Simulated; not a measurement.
`CO[Si](C)(O)Cl` → 2 C• + Cl• + 7 H• + 2 O• + Si•  (atomization)

Program: an electronic-structure code. Geometries: PBE0-D4/def2-TZVP. ΔE: electronic, gas phase. CCSD(T)/CBS is the MP2 limit (def2-TZVPP, def2-QZVPP) plus CCSD(T) − MP2 in def2-TZVPP, frozen cores. This one scheme is used for every species, atoms too. DFT in def2-TZVPP. B3LYP here is the variant with VWN-RPA as its local correlation; programs differ in this. No spin–orbit coupling; open shells (•) take unrestricted orbitals. Spin–orbit coupling would lower the free atoms: a little for C, Cl, O, Si. Each species was taken in one conformer, which may not be the lowest.

```json
{"level": "r2SCAN-D4", "ΔE (kcal/mol)": "1219.6", "difference from CCSD(T)/CBS": "0.3"}
{"level": "B3LYP-D4", "ΔE (kcal/mol)": "1211.3", "difference from CCSD(T)/CBS": "-8.0"}
{"level": "ωB97X-V", "ΔE (kcal/mol)": "1218.6", "difference from CCSD(T)/CBS": "-0.7"}
{"level": "PBE0", "ΔE (kcal/mol)": "1206.3", "difference from CCSD(T)/CBS": "-13.0"}
{"level": "HF/def2-TZVPP", "ΔE (kcal/mol)": "895.5", "difference from CCSD(T)/CBS": "-323.8"}
{"level": "SCS-MP2/def2-TZVPP", "ΔE (kcal/mol)": "1201.5", "difference from CCSD(T)/CBS": "-17.8"}
{"level": "CCSD/def2-TZVPP", "ΔE (kcal/mol)": "1169.2", "difference from CCSD(T)/CBS": "-50.1"}
{"level": "CCSD(T)/def2-TZVPP", "ΔE (kcal/mol)": "1186.1", "difference from CCSD(T)/CBS": "-33.2"}
{"level": "HF/def2-QZVPP", "ΔE (kcal/mol)": "897.6", "difference from CCSD(T)/CBS": "-321.7"}
{"level": "HF/CBS(def2)", "ΔE (kcal/mol)": "897.9", "difference from CCSD(T)/CBS": "-321.4"}
{"level": "CCSD(T)/CBS", "ΔE (kcal/mol)": "1219.3", "difference from CCSD(T)/CBS": "0"}
```

Largest T1 diagnostic among the species: 0.012.

The D4 term adds +12.0 kcal/mol with B3LYP and +6.4 kcal/mol with PBE0; it sums over pairs of atoms, weighted by their polarisabilities, and B3LYP, whose exchange is more repulsive, gets the larger term. From PBE to PBE0 (25 % exact exchange), in def2-TZVPP and without D4, ΔE moves by −18.4 kcal/mol: exact exchange takes away binding that semilocal exchange gives to molecules. In def2-TZVPP, CCSD(T) changes the Hartree–Fock value by +290.6 kcal/mol (the triples alone add +16.9 kcal/mol) and MP2 changes it by +315.5 kcal/mol; breaking electron pairs costs correlation energy, which Hartree–Fock lacks.

For atomizations the MP2-based limit and the directly extrapolated one differ by several kJ/mol either way, and by 10 to 25 for some Ge, Se and Sn compounds, so smaller differences from it don't rank the levels.

Wall-clock times of runs on species here (13 atoms): PBE0-D4/def2-TZVPP single point, 3.6 s; r2SCAN-D4/def2-TZVPP single point, 4.4 s; B3LYP-D4/def2-TZVPP single point, 4.5 s; MP2/def2-QZVPP single point, 5.5 s; CCSD(T)/def2-TZVPP single point, 8.5 s; PBE0-D4/def2-TZVP relaxation, 44 s. They ran on one NVIDIA H100 GPU, with 2 threads of AMD EPYC 7R13. The hosts and some GPUs were shared, and the program was a development build.
